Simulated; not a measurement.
Reactions of C$_{2}$H$_{4}$OSTe, SMILES `O=C[Te]CS`.

Gas-phase electronic energies from the program, PBE0-D4/def2-TZVP geometries. CCSD(T)/CBS is the MP2 limit (def2-TZVPP, def2-QZVPP) plus CCSD(T) − MP2 in def2-TZVPP, frozen cores. This one scheme is used for every species, atoms too. For atomizations the MP2-based limit and the directly extrapolated one differ by several kJ/mol either way, and by 10 to 25 for some Ge, Se and Sn compounds, so smaller differences from it don't rank the levels. No spin–orbit coupling; open shells (•) take unrestricted orbitals. Spin–orbit coupling would lower the free atoms: a little for C, O, S; strongly for Te. def2 core potentials past Kr. Bonds to Se, Te are less sure, by a few kJ/mol each and by 10 to 20 or more in all where they break to atoms, as the def2 sets lack core-valence functions. Scalar relativity is left out up to krypton. Each species was taken in one conformer, which may not be the lowest. Close contacts that the SMILES don't draw, and that count in the energies: Al···Te 2.86 Å in `O=C[Te][SiH2][AlH2]`.

(1) Order these by ΔE at CCSD(T)/CBS, lowest first. (Best estimate.)
A. `O=C[Te]CS` + `O=C(S)[SeH]` → `O=C[Se]C(=O)S` + `SC[TeH]`
B. `O=C[Te]CS` → 2 C• + 4 H• + O• + S• + Te•
C. `O=C[Te]CS` → `O/C([TeH])=C\S`
D. `O=C[Te]CS` + `NCF` → `O=CNCF` + `SC[TeH]`
E. `O=C[Te]CS` + SiH₄ → `O=C[Te][SiH3]` + CH₃SH
F. `O=C[Te]CS` + H₂ → `O=C[TeH]` + CH₃SH
G. `O=C[Te]CS` + `[AlH2][SiH3]` → `O=C[Te][SiH2][AlH2]` + CH₃SH
H. `O=C[Te]CS` + `N=CO` → `N=C(O)CS` + `O=C[TeH]`

Largest T1 diagnostic: 0.017, for `O=C[Se]C(=O)S`.

Results:

(1) G (-1.20 eV), E (-0.87 eV), F (-0.44 eV), D (-0.27 eV), H (-0.08 eV), A (+0.18 eV), C (+0.33 eV), B (+32.96 eV).

Wall times of runs on species here (2 to 10 atoms): PBE0-D4/def2-TZVPP single point (16 runs), 0.05 to 6 s each; MP2/def2-QZVPP single point (11 runs), 6 to 46 s each; PBE0-D4/def2-TZVP relaxation (16 runs), 0.15 s to 1.7 min each; CCSD(T)/def2-TZVPP single point (16 runs), 0.1 s to 6.2 min each. They ran on 2 to 4 threads of various AMD EPYC, Arm Neoverse and Intel Xeon processors (where recorded). Some hosts were shared with other jobs. The program was a development build.
